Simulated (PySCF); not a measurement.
Ligand exchange on a metal centre used in film growth or etching (Zr OCH3-H). All species are isolated molecules in the gas phase. One relaxed conformer stands for each flexible species; it need not be the lowest.

Computed with PySCF with PBE-D3(BJ)/def2-TZVP // BP86-D3(BJ)/def2-SVP. All candidates: neutral, multiplicity 1. 

```json
{
 "LUMO": "-2.10 eV",
 "HOMO–LUMO gap": "3.99 eV",
 "HOMO": "-6.10 eV"
}
```

Question: Name which member has these values.
A) [Zr(OCH3)(H)3]
B) [Zr(OCH3)3(H)]
C) [Zr(H)4]
D) [Zr(OCH3)2(H)2]

Answer: D, [Zr(OCH3)2(H)2]. The others give [Zr(OCH3)(H)3]: -2.56 eV, 3.98 eV, -6.54 eV; [Zr(OCH3)3(H)]: -1.04 eV, 5.03 eV, -6.06 eV; [Zr(H)4]: -3.52 eV, 3.69 eV, -7.20 eV
